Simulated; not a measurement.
A made-up structure of CHB2S (charge +1), singlet:

B1  (0.617, 0.192, 0.751)
C2  (-0.280, -0.950, 0.009)
B3  (0.780, -1.166, 0.852)
S4  (-0.857, 0.812, -0.213)
H5  (-0.260, 1.113, -1.398)
(Å)

It is relaxed with PBE-D4/def2-SVP and then PBE0-D4/def2-TZVP. Atoms count as bonded within 1.22 times the sum of their covalent radii (H–H: 0.88 Å). The end point is not checked to be a true minimum.

**Question.** Does its bonding change? (A judgement: the text doesn't fix the answer.)

**Answer.** The calculation gives: No: no bond forms or breaks.

Where it ends: The first stage lowers the energy by 0.66 eV in 6 steps. It ends as CHB₂S ([B]1[B]2[SH][C]12), total charge +1:
B1  (0.607, 0.221, 0.761)
C2  (-0.232, -0.824, 0.029)
B3  (0.769, -1.269, 0.845)
S4  (-0.866, 0.776, -0.224)
H5  (-0.278, 1.095, -1.411)
(Å)

Labels in which every atom is bracketed show which atoms are joined, not bond orders.

For scale, one of the runs: PBE0-D4/def2-TZVP relaxation, 136 basis functions, launched by `dft run in.yaml --threads 2 --pin off --events-out ev --progress --plain --max-ram 4352MiB`. Hardware: 2 CPU threads of an Arm Neoverse V2, shared host. Wall time about 15 s.
